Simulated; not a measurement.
Ra4+, 84 electrons, occupied as [Xe] 4f14 5d10 6s1.75 6p4 5f0.25 (fractional occupations, a model configuration). Calculated with a radial shooting solver on a logarithmic mesh with Libxc functionals: scalar-relativistic Kohn-Sham, r2SCAN, spin-polarised, spherical densities, finite nucleus; open shells are filled with parallel spins first (spin-orbit coupling, left out, can overturn this in heavy ions); meta-GGA in the generalised Kohn-Sham scheme; Fermi nuclear charge, rms radius 5.7211 fm.

Normalised radial functions P(r) = r R(r), r in bohr:

```
   r/bohr * 5d down, o 6p down, + 5f down (the largest magnitude, 1.15, reaches the edge; | marks zero, & curves that meet)
   0.0026                             &
 0.003027                             &
 0.003523                             &
 0.004102                             &
 0.004775                             &
 0.005559                             &o
  0.00642                             &o
 0.007474                             &o
 0.008701                             &o
  0.01013                             &o
  0.01179                             & o
  0.01373                             & o
  0.01598                             +*o
  0.01861                             +* o
  0.02166                             +* o
  0.02521                             + *o
  0.02935                             + * o
  0.03417                             +  *o
  0.03978                             +  o*
  0.04631                             +  o  *
  0.05392                             |&     *
  0.06277                             o+      *
  0.07307                           o |+       *
  0.08507                          o  | +       *
  0.09903                         o   | +       *
   0.1153                        o    |  +     *
   0.1342                         o   |    +*
   0.1562                          o  | *   +
   0.1819                          *  o      +
   0.2118                     *       |  o    +
   0.2465                *            |     o +
    0.287              *              |      o+
   0.3341               *             |     o+
   0.3889                    *        | o  +
   0.4528                          o *| +
   0.5271                      o    + |       *
   0.6137                   o   +     |                *
   0.7144                   &         |                       *
    0.825               +      o      |                          *
   0.9605            +               o|                          *
    1.118           +                 |      o               *
    1.302          +                  |             o   *
    1.515           +                 |            *    o
    1.764            +                |       *           o
    2.054               +             |   *              o
    2.391                 +           | *            o
    2.783                    +        |*         o
     3.24                       +     *      o
    3.772                         +   *  o
    4.392                           + * o
    5.112                            +*o
    5.952                             &
    6.929                             &
    8.066                             &
```

5d down: eigenvalue -107.32 eV, 2 radial nodes at r = 0.166, 0.461 bohr, <r> = 0.987 bohr, 90 % of the charge inside 1.44 bohr. 6p down: eigenvalue -48.548 eV, 4 radial nodes at r = 0.0631, 0.180, 0.418, 0.973 bohr, <r> = 1.94 bohr, 90 % of the charge inside 2.77 bohr. 5f down (empty): eigenvalue -28.004 eV, 1 radial node at r = 0.487 bohr, <r> = 1.69 bohr, 90 % of the charge inside 2.70 bohr.

The run behind this took 0.3 s (wall time) on one thread of Arm Neoverse V2. The host was shared, so the time is rough.
